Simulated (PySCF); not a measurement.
Compound: C₂H₁₂Ge₂Si.
SMILES with atom numbers: `[CH3:1][CH2:2][GeH2:3][GeH2:4][SiH3:5]` (hydrogens: H6, H7, H8 on C1; H9, H10 on C2; H11, H12 on Ge3; H13, H14 on Ge4; H15, H16, H17 on Si5)

Torsions of this conformer, `[CH3:1][CH2:2][GeH2:3][GeH2:4][SiH3:5]`: C1–C2–Ge3–Ge4 57°, C2–Ge3–Ge4–Si5 43°.

The closed-shell ground state was solved at several levels (PySCF, density fitting, gas phase). Isolated species at its PBE0-D3(BJ)/def2-SVP geometry (one conformer only). Relativistic effects, spin–orbit coupling among them, are left out although an element past zinc is present.

```
             level  basis functions  HOMO (eV)  LUMO (eV)  gap (eV)  dipole (D)
CAM-B3LYP/pcSseg-1              200      -8.88       1.05      9.93        0.81
     PBE0/pcSseg-1              200      -7.71       0.02      7.73        0.86
```

(1) What might wB97X-D/def2-SVPD (236 basis functions) give for the same quantities?

(2) Over all these levels, which gives the widest orbital gap and which the narrowest?

(3) How far do the dipole and the HOMO energy spread over the levels?

Results:

(1) HOMO -9.31 eV, LUMO 1.48 eV, gap 10.79 eV, dipole 0.84 D.

(2) wB97X-D/def2-SVPD (range-separated hybrid) has the widest, 10.79 eV, and PBE0/pcSseg-1 (global hybrid, 25 % exact exchange) the narrowest, 7.73 eV. Functional and basis both differ between the two, so the spread mixes both effects.

(3) The dipole runs from 0.81 to 0.86 D (mean 0.84 D) and the HOMO from -9.31 to -7.71 eV.

Wall times with 17 atoms in the input: PBE0/pcSseg-1 NMR shielding, 31 s; CAM-B3LYP/pcSseg-1 NMR shielding, 39 s; TDDFT wB97X-D/def2-SVPD, 2.9 min. They ran on one thread (processor not recorded). Each time covers all that its run computed.
